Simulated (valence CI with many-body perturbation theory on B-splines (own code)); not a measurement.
## E1 transitions of Rf21+

Level of theory: configuration interaction combined with many-body perturbation theory (CI+MBPT): five valence electrons over a frozen Dirac-Fock core [Xe] 4f14 5d10, radial functions for each j: 7 s, 7 p, 7 d, 7 f, 4 g, 2 h, with the one-electron correlation potential Σ1, the two-electron term Σ2, the three-electron term Σ3, Breit, model QED; selected CI, second order for the rest, scaled by the run's own slope (own B-spline code, finite nucleus).

No measured spectrum was set against this ion. As an estimate, terms of the open shell hold to a few per cent of their energy, and close levels can change places. Core correlation moves these levels by up to 18000 cm⁻¹, and in measured spectra 5 to 20 % of such shifts remained as error; rates that hang on mixing are uncertain with them. Among the levels kept, up to 510 cm⁻¹ of a level comes from second order outside the variational space, and about a tenth of that is noise between levels of different J, which matters for small intervals. The start configuration was taken from a lighter ion of the sequence.

Lines 1 to 50 of 132 in falling wavelength, among levels below 21.408 eV, chosen from the strongest by gf and those to the six lowest levels. Wavelengths and rates use the calculated energies, so an error of 2000 cm⁻¹ moves a line at 812.8 nm by 16 % and its rate by three times that or more. Electric multipoles are in the length gauge, E1 and E2 with the static RPA response of the core. Weak lines are less certain than strong ones. Lines between different terms over intervals too small for the method are left out, as are lines whose strength nearly cancels. Where a level lies close to another of its J and parity, the split of strength between their lines is uncertain. The highest levels of a list are the least certain.

Levels are named by their leading jj configuration (3d3/2^4 stands for four electrons in 3d with j = 3/2), which in mixed levels can hold well under half, so a name can repeat and another be missing. Letters in brackets count levels of one name in rising energy.

```
λ vac (nm)                       Upper                            Lower   A (s⁻¹)  S (a.u.) with core polarisation  S without
     812.8          (5f5/2^4 6s) J=9/2   (5f5/2 5f7/2^2 6s^2) J=7/2 [d]  2.67e+00                         7.06e-06   9.94e-06
     809.3  (5f5/2^2 6s^2 6p1/2) J=9/2               (5f5/2^4 6s) J=9/2  5.30e+01                         1.39e-04   2.09e-04
     788.3    (5f5/2^3 5f7/2 6s) J=9/2       (5f5/2^2 6s^2 6p1/2) J=9/2  8.94e+01                         2.16e-04   3.19e-04
     754.6  (5f5/2^2 6s^2 6p1/2) J=5/2               (5f5/2^4 6s) J=5/2  1.93e+01                         2.45e-05   4.08e-05
     724.5  (5f5/2^2 6s^2 6p1/2) J=7/2               (5f5/2^4 6s) J=5/2  9.74e+01                         1.46e-04   2.10e-04
     614.3          (5f5/2^4 6s) J=9/2   (5f5/2 5f7/2^2 6s^2) J=7/2 [c]  9.88e+00                         1.13e-05   1.65e-05
     595.2  (5f5/2^2 6s^2 6p1/2) J=5/2               (5f5/2^4 6s) J=3/2  3.88e+02                         2.42e-04   3.65e-04
     547.2    (5f5/2^3 5f7/2 6s) J=7/2       (5f5/2^2 6s^2 6p1/2) J=9/2  2.36e+01                         1.53e-05   2.47e-05
     448.5          (5f5/2^4 6s) J=9/2             (5f7/2^3 6s^2) J=9/2  8.02e+00                         3.57e-06   5.24e-06
     439.3  (5f5/2^2 6s^2 6p1/2) J=9/2               (5f5/2^4 6s) J=7/2  1.10e+01                         4.60e-06   9.69e-06
     351.2  (5f5/2^2 6s^2 6p1/2) J=7/2               (5f5/2^4 6s) J=9/2  1.06e+02                         1.81e-05   3.18e-05
     323.1          (5f5/2^4 6s) J=5/2   (5f5/2 5f7/2^2 6s^2) J=7/2 [c]  4.23e+01                         4.23e-06   6.35e-06
     322.0    (5f5/2^3 5f7/2 6s) J=7/2             (5f7/2^3 6s^2) J=5/2  1.09e+02                         1.44e-05   2.14e-05
     315.0    (5f5/2^3 5f7/2 6s) J=3/2             (5f7/2^3 6s^2) J=5/2  1.78e+02                         1.10e-05   1.60e-05
     289.5    (5f5/2^3 5f7/2 6s) J=9/2   (5f5/2 5f7/2^2 6s^2) J=9/2 [c]  1.17e+02                         1.41e-05   2.03e-05
     288.3    (5f5/2^3 5f7/2 6s) J=1/2             (5f7/2^3 6s^2) J=3/2  3.66e+02                         8.65e-06   1.25e-05
     276.9          (5f5/2^4 6s) J=7/2   (5f5/2 5f7/2^2 6s^2) J=5/2 [a]  2.18e+01                         1.83e-06   2.66e-06
     267.8    (5f5/2^3 5f7/2 6s) J=9/2   (5f5/2 5f7/2^2 6s^2) J=7/2 [d]  1.76e+02                         1.67e-05   2.39e-05
     260.8  (5f5/2^2 6s^2 6p1/2) J=5/2               (5f5/2^4 6s) J=7/2  4.19e+03                         2.20e-04   3.12e-04
     257.2  (5f5/2^2 6s^2 6p1/2) J=7/2               (5f5/2^4 6s) J=7/2  2.58e+03                         1.73e-04   2.57e-04
     253.4    (5f5/2^3 5f7/2 6s) J=3/2             (5f7/2^3 6s^2) J=3/2  1.68e+02                         5.39e-06   7.74e-06
     249.2    (5f5/2^3 5f7/2 6s) J=7/2   (5f5/2 5f7/2^2 6s^2) J=9/2 [c]  3.69e+01                         2.25e-06   3.30e-06
     247.2   (5f5/2^3 5f7/2 6s) J=11/2             (5f7/2^3 6s^2) J=9/2  1.50e+02                         1.34e-05   2.00e-05
     242.0    (5f5/2^3 5f7/2 6s) J=9/2   (5f5/2 5f7/2^2 6s^2) J=7/2 [c]  2.70e+02                         1.89e-05   2.73e-05
     232.9    (5f5/2^3 5f7/2 6s) J=7/2   (5f5/2 5f7/2^2 6s^2) J=7/2 [d]  1.82e+02                         9.09e-06   1.32e-05
     232.1          (5f5/2^4 6s) J=9/2   (5f5/2 5f7/2^2 6s^2) J=7/2 [b]  2.67e+02                         1.65e-05   2.41e-05
     222.0          (5f5/2^4 6s) J=5/2   (5f5/2 5f7/2^2 6s^2) J=5/2 [b]  1.56e+03                         5.04e-05   7.31e-05
     217.2          (5f5/2^4 6s) J=7/2   (5f5/2 5f7/2^2 6s^2) J=7/2 [a]  3.03e+02                         1.23e-05   1.79e-05
     213.2    (5f5/2^3 5f7/2 6s) J=7/2   (5f5/2 5f7/2^2 6s^2) J=7/2 [c]  3.10e+02                         1.19e-05   1.73e-05
     207.3          (5f5/2^4 6s) J=7/2   (5f5/2 5f7/2^2 6s^2) J=9/2 [a]  2.41e+02                         8.47e-06   1.25e-05
     199.1          (5f5/2^4 6s) J=5/2   (5f5/2 5f7/2^2 6s^2) J=3/2 [b]  2.36e+03                         5.51e-05   7.96e-05
     189.1          (5f5/2^4 6s) J=3/2       (5f5/2 5f7/2^2 6s^2) J=1/2  4.46e+03                         5.95e-05   8.67e-05
     188.9    (5f5/2^3 5f7/2 6s) J=7/2             (5f7/2^3 6s^2) J=9/2  8.80e+02                         2.34e-05   3.42e-05
     184.7          (5f5/2^4 6s) J=9/2  (5f5/2 5f7/2^2 6s^2) J=11/2 [a]  3.51e+02                         1.09e-05   1.60e-05
     179.4   (5f5/2^3 5f7/2 6s) J=11/2  (5f5/2 5f7/2^2 6s^2) J=13/2 [b]  2.54e+02                         8.70e-06   1.26e-05
     177.1          (5f5/2^4 6s) J=9/2   (5f5/2 5f7/2^2 6s^2) J=7/2 [a]  2.04e+02                         5.61e-06   8.64e-06
     173.5          (5f5/2^4 6s) J=3/2   (5f5/2 5f7/2^2 6s^2) J=5/2 [a]  5.91e+02                         6.09e-06   8.92e-06
     173.2          (5f5/2^4 6s) J=5/2   (5f5/2 5f7/2^2 6s^2) J=7/2 [b]  1.74e+03                         2.68e-05   3.99e-05
     170.5          (5f5/2^4 6s) J=9/2   (5f5/2 5f7/2^2 6s^2) J=9/2 [a]  1.51e+03                         3.70e-05   5.42e-05
     168.4          (5f5/2^4 6s) J=7/2   (5f5/2^2 5f7/2 6s^2) J=9/2 [b]  1.98e+02                         3.74e-06   5.44e-06
     167.9   (5f5/2^3 5f7/2 6s) J=11/2  (5f5/2 5f7/2^2 6s^2) J=11/2 [b]  3.60e+02                         1.01e-05   1.46e-05
     163.9    (5f5/2^3 5f7/2 6s) J=7/2   (5f5/2 5f7/2^2 6s^2) J=5/2 [b]  1.78e+02                         3.10e-06   4.55e-06
     161.5   (5f5/2^3 5f7/2 6s) J=11/2   (5f5/2 5f7/2^2 6s^2) J=9/2 [b]  2.51e+02                         6.26e-06   9.19e-06
     161.1    (5f5/2^3 5f7/2 6s) J=1/2   (5f5/2 5f7/2^2 6s^2) J=3/2 [b]  6.62e+03                         2.73e-05   3.99e-05
     155.5          (5f5/2^4 6s) J=3/2   (5f5/2 5f7/2^2 6s^2) J=3/2 [a]  7.16e+03                         5.31e-05   7.74e-05
     149.5    (5f5/2^3 5f7/2 6s) J=3/2   (5f5/2 5f7/2^2 6s^2) J=3/2 [b]  5.44e+03                         3.59e-05   5.21e-05
     148.2   (5f5/2^3 5f7/2 6s) J=13/2  (5f5/2 5f7/2^2 6s^2) J=13/2 [b]  1.26e+02                         2.84e-06   4.14e-06
     147.3          (5f5/2^4 6s) J=5/2   (5f5/2 5f7/2^2 6s^2) J=3/2 [a]  9.41e+03                         8.91e-05   1.30e-04
     146.8    (5f5/2^3 5f7/2 6s) J=9/2   (5f5/2 5f7/2^2 6s^2) J=7/2 [b]  8.97e+03                         1.40e-04   2.06e-04
     146.4    (5f5/2^3 5f7/2 6s) J=1/2       (5f5/2 5f7/2^2 6s^2) J=1/2  4.28e+04                         1.33e-04   1.93e-04
```

Cost: the run behind this took 23 min (wall time) on one thread of Intel Xeon at 2.3 GHz. The host was shared with other jobs, which can slow a run.
